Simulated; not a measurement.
Gas-phase electronic energies from the program, PBE0-D4/def2-TZVP geometries. CBS: MP2 limit from def2 TZ/QZ plus the TZ coupled-cluster correction, frozen cores. One conformer a species, not always the lowest.

`C[SiH2]C[SiH2]F` + `BNC` → `BN(C)[SiH2]C` + `C[SiH2]F`  (ligand exchange at the Si–C bond)

```tsv
species	MP2/def2-QZVPP energy (Eh)
`C[SiH2]C[SiH2]F`	-759.42024
`BNC`	-121.10536
`BN(C)[SiH2]C`	-450.62194
`C[SiH2]F`	-429.91817
```

Work out ΔE.

ΔE = (-450.62194) + (-429.91817) − (-759.42024) − (-121.10536) = -0.01451 Eh = -0.39 eV. CCSD(T)/CBS gives -0.37 eV.

Largest T1 diagnostic among the species: 0.012.

Wall times of runs on species here: PBE0-D4/def2-TZVP vibrational analysis (3 runs), 28 s to 3.4 min each. They ran on 2 to 4 threads of AMD EPYC 7R13 or Arm Neoverse V2. Shared hosts; development build.
